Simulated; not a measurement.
## Molecular dynamics of Si16B

The input (input.yaml):

```yaml
crystal:
  lattice:
    - [0.0, 5.43, 5.43]
    - [5.43, 0.0, 5.43]
    - [5.43, 5.43, 0.0]
  atoms:
    - { symbol: Si, position: [0.00291281, -0.00160805, -0.00379597] }
    - { symbol: Si, position: [0.11456233, 0.1285935, 0.12835258] }
    - { symbol: Si, position: [0.00257667, -0.00186878, 0.50240162] }
    - { symbol: Si, position: [0.12548825, 0.12520086, 0.62434916] }
    - { symbol: Si, position: [0.00194372, 0.5026299, -0.00273995] }
    - { symbol: Si, position: [0.12610905, 0.62579341, 0.12164015] }
    - { symbol: Si, position: [0.00063995, 0.50160887, 0.49838554] }
    - { symbol: Si, position: [0.12577875, 0.62565531, 0.62575071] }
    - { symbol: Si, position: [0.49810498, -0.00369355, 0.0042796] }
    - { symbol: Si, position: [0.62792871, 0.1281367, 0.12720915] }
    - { symbol: Si, position: [0.49773689, -0.00192316, 0.50221696] }
    - { symbol: Si, position: [0.62700451, 0.12736882, 0.61919204] }
    - { symbol: Si, position: [0.49828958, 0.50316348, -0.00351202] }
    - { symbol: Si, position: [0.62870072, 0.61362806, 0.1288538] }
    - { symbol: Si, position: [0.49787142, 0.50299703, 0.50214123] }
    - { symbol: Si, position: [0.62424108, 0.62563944, 0.62486345] }
    - { symbol: B, position: [0.74590039, 0.24043475, 0.26023084] }
magnetization:
  spin_polarized: true
basis:
  ecutwfc: 420.0
kpoints:
  mp_grid: { grid: [2, 2, 2] }
hamiltonian:
  xc: pbesol
  pseudopotentials: { kind: paw, paw: { folder: soft_1 } }
scf:
  occupations: { method: fermi_dirac, width: 0.02 }
  lower_state_search: "off"
md:
  timestep: 1.5
  n_steps: 190
  ensemble: nvt_langevin
  temperature: 600.0
  initial_velocities: maxwell_boltzmann
  seed: 749173
  friction: 0.005
```

Launched with:

```bash
$ dft run input.yaml --threads 1 --pin off --max-ram 3072MiB --backend cpu --events-out ev --progress --plain --runs-dir out
```

It starts from a partly relaxed structure (largest force component 0.06 eV/Å).

Output, in part (step lines):

```
md step     0: t =     0.00 fs  T =   564.7 K  F+E_penalty+E_count = -10091.87090938 eV  E_kin = 1.240896 eV  (12 SCF iters)
md step     1: t =     1.50 fs  T =   564.2 K  F+E_penalty+E_count = -10091.85852972 eV  E_kin = 1.239883 eV  (6 SCF iters)
md step     2: t =     3.00 fs  T =   568.2 K  F+E_penalty+E_count = -10091.81930277 eV  E_kin = 1.248541 eV  (6 SCF iters)
md step     3: t =     4.50 fs  T =   563.5 K  F+E_penalty+E_count = -10091.75410519 eV  E_kin = 1.238228 eV  (6 SCF iters)
md step     4: t =     6.00 fs  T =   542.2 K  F+E_penalty+E_count = -10091.66536717 eV  E_kin = 1.191436 eV  (6 SCF iters)
md step     5: t =     7.50 fs  T =   486.2 K  F+E_penalty+E_count = -10091.55926587 eV  E_kin = 1.068430 eV  (6 SCF iters)
md step     6: t =     9.00 fs  T =   426.5 K  F+E_penalty+E_count = -10091.44437218 eV  E_kin = 0.937106 eV  (6 SCF iters)
md step     7: t =    10.50 fs  T =   362.2 K  F+E_penalty+E_count = -10091.32937382 eV  E_kin = 0.795898 eV  (6 SCF iters)
[... lines left out ...]
md step   190: t =   285.00 fs  T =   569.0 K  F+E_penalty+E_count = -10091.01335234 eV  E_kin = 1.250265 eV  (6 SCF iters)
```

The steps, from the saved trajectory:

```
time (fs)  T (K)  potential energy less start (eV)
        0    565                             0.000
        9    426                             0.427
       18    222                             0.967
       27    430                             0.812
       36    570                             0.552
       45    502                             0.718
       54    436                             0.872
       63    463                             0.827
       72    503                             0.791
       81    542                             0.879
       90    456                             1.168
       99    477                             1.245
      108    562                             1.141
      117    445                             1.267
      126    487                             1.284
      135    570                             1.209
      144    598                             1.193
      153    554                             1.100
      162    640                             0.908
      171    698                             0.841
      180    580                             1.026
      189    520                             1.165
      198    550                             1.092
      207    569                             0.942
      216    644                             0.899
      225    535                             1.107
      234    488                             1.205
      243    509                             1.150
      252    509                             1.046
      261    578                             0.950
      270    542                             0.975
      279    577                             0.924
```

All steps were run. A run of 0.28 ps of so small a system gives no equilibrium averages. Limits of this set-up: coarse k mesh, PAW files made for another functional, a small cell, in which the defect meets its images, a typed lattice constant that wasn't relaxed here.

Mean squared displacements from the first frame to the last, about the centre of mass: Si 0.18 Å², B 0.54 Å².

Last frame:

```xyz
17
Lattice="0.0000 5.4300 5.4300 5.4300 0.0000 5.4300 5.4300 5.4300 0.0000" Properties=species:S:1:pos:R:3
Si 0.335 0.309 -0.326
Si 1.403 1.931 1.345
Si 2.925 3.156 -0.085
Si 4.405 4.608 1.152
Si 2.873 0.219 2.413
Si 4.297 1.881 3.831
Si 5.721 3.148 2.564
Si 6.934 4.548 3.963
Si 0.066 2.492 3.088
Si 1.620 3.943 4.114
Si 2.875 5.369 2.668
Si 3.740 6.503 4.656
Si 3.200 2.950 5.525
Si 4.529 4.013 7.085
Si 5.689 5.533 5.659
Si 6.979 7.011 6.892
B 2.308 5.644 5.806
```

Time of the run: 15 min on 1 thread of Intel(R) Xeon(R) Platinum 8488C (Sapphire Rapids), with other jobs on the host, peak memory 0.67 GiB.
